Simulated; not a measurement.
Reactions of FH$_{8}$N$_{3}$OSi$_{2}$ (`N[SiH](O)N[SiH](N)F`).

Isolated molecules relaxed with PBE0-D4/def2-TZVP; ΔE leaves out vibrations. CCSD(T)/CBS is the MP2 limit (def2-TZVPP, def2-QZVPP) plus CCSD(T) − MP2 in def2-TZVPP, frozen cores. This one scheme is used for every species. Functionals use def2-TZVPP. Elements past krypton have def2 core potentials. For Sn outer-core shells are correlated without core-valence functions, which leaves a few kJ/mol of doubt a bond. One conformer a species, not always the lowest.

```json
{"reaction": "`N[Si@H](O)N[Si@@H](N)F` + `[OH][SnH3]` → `N[SiH](F)[O][SnH3]` + `N[SiH](N)O`", "B2PLYP (kJ/mol)": "-55", "PBE0-D4 (kJ/mol)": "-46"}
{"reaction": "`N[Si@H](O)N[Si@@H](N)F` + H–F → `N[SiH](O)F` + `N[SiH](N)F`", "B2PLYP (kJ/mol)": "-86", "PBE0-D4 (kJ/mol)": "-70"}
{"reaction": "`N[Si@H](O)N[Si@@H](N)F` → `N[SiH](N)F` + `N[Si]O`", "B2PLYP (kJ/mol)": "207", "PBE0-D4 (kJ/mol)": "224"}
{"reaction": "`N[Si@H](O)N[Si@@H](N)F` + H₂ → `N[SiH2]N[SiH](N)F` + H₂O", "B2PLYP (kJ/mol)": "103", "PBE0-D4 (kJ/mol)": "98"}
{"reaction": "`N[Si@H](O)N[Si@@H](N)F` + CH₃OH → `CO[SiH](N)O` + `N[SiH](N)F`", "B2PLYP (kJ/mol)": "-35", "PBE0-D4 (kJ/mol)": "-24"}
{"reaction": "`N[Si@H](O)N[Si@@H](N)F` + H₂S → `N[SiH](F)S` + `N[SiH](N)O`", "B2PLYP (kJ/mol)": "19", "PBE0-D4 (kJ/mol)": "18"}
{"reaction": "`N[Si@H](O)N[Si@@H](N)F` + CH₃OH → `CO[SiH](N)F` + `N[SiH](N)O`", "B2PLYP (kJ/mol)": "-34", "PBE0-D4 (kJ/mol)": "-22"}
{"reaction": "`N[Si@H](O)N[Si@@H](N)F` + `F[SiH3]` → `N[SiH](O)[SiH2]F` + `N[SiH](N)F`", "B2PLYP (kJ/mol)": "105", "PBE0-D4 (kJ/mol)": "94"}
{"reaction": "`N[Si@H](O)N[Si@@H](N)F` + HCl → `N[SiH](O)Cl` + `N[SiH](N)F`", "B2PLYP (kJ/mol)": "-32", "PBE0-D4 (kJ/mol)": "-28"}
{"reaction": "`N[Si@H](O)N[Si@@H](N)F` + `N[SiH](N)Cl` → `N[Si@H](F)N[Si@@H](N)Cl` + `N[SiH](N)O`", "B2PLYP (kJ/mol)": "10", "PBE0-D4 (kJ/mol)": "13"}
```

Question: Give the CCSD(T)/CBS values in the same order. (Estimate.)

Answer: Computed: -55, -75, 220, 101, -30, 22, -28, 107, -27, 10 kJ/mol.

Largest T1 diagnostic: 0.014, for `[OH][SnH3]`.

Wall times of runs on species here (2 to 15 atoms): PBE0-D4/def2-TZVPP single point (22 runs), 0.05 to 8.1 s each on 2 to 4 threads, plus one NVIDIA H100 GPU for 3 of the runs; CCSD(T)/def2-TZVPP single point (22 runs), 0.1 s to 4.1 min each on 2 to 4 threads, plus one NVIDIA H100 GPU for 5 of the runs; MP2/def2-QZVPP single point (12 runs), 3.5 to 39 s each on 2 to 4 threads, plus one NVIDIA H100 GPU for 4 of the runs; PBE0-D4/def2-TZVP vibrational analysis (17 runs), 0.15 s to 2.9 min each on 2 to 4 threads. They ran on various AMD EPYC, Arm Neoverse and Intel Xeon processors (where recorded). Some hosts and some GPUs were shared with other jobs. The program was a development build.
